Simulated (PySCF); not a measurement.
PySCF was given this input:
```python
from pyscf import gto, scf, dft

mol = gto.M(
    atom='''
C     3.042965    0.208873   -0.768064
C     2.324881   -0.743452    0.183543
O     1.103180   -0.220898    0.638197
B    -0.005917   -0.033382   -0.124088
O    -1.047151    0.537008    0.536839
C    -2.316504    0.790713   -0.007864
C    -3.093262   -0.492640   -0.286747
H     2.430966    0.376101   -1.652017
H     3.213553    1.164657   -0.279293
H     3.998297   -0.213333   -1.067754
H     2.936895   -0.913446    1.076355
H     2.161296   -1.709810   -0.314931
H    -2.850756    1.399426    0.730117
H    -2.220917    1.373435   -0.935433
H    -2.558304   -1.094523   -1.018483
H    -3.196935   -1.070903    0.627794
H    -4.081226   -0.254540   -0.671411
''',
    basis='6-31g**',
    charge=0,
    spin=1,
    verbose=4,
)

mf = dft.UKS(mol)
mf.xc = 'r2scan'
mf = mf.density_fit(auxbasis='def2-universal-jkfit')
mf.kernel()
mf.analyze()
```

Question: What is the computed <S^2> (DF-R2SCAN/6-31G** (PySCF))?

Answer: 0.753

Question: Estimate the number of basis functions that DF-R2SCAN/6-31G** returns for this input.

Answer: 148

Question: Give the total energy at the level DF-R2SCAN/6-31G**.

Answer: -333.5650 Eh

Question: What is the computed HOMO energy (DF-R2SCAN/6-31G**)?

Answer: -4.36 eV

Question: Give the nuclear repulsion energy at the level DF-R2SCAN/6-31G**.

Answer: 287.4969 Eh

These values belong to the state on which the SCF converged, which isn't shown to be the lowest.

Question: Roughly what does it cost on one core?

Answer: about 50 core-seconds (a rough figure).
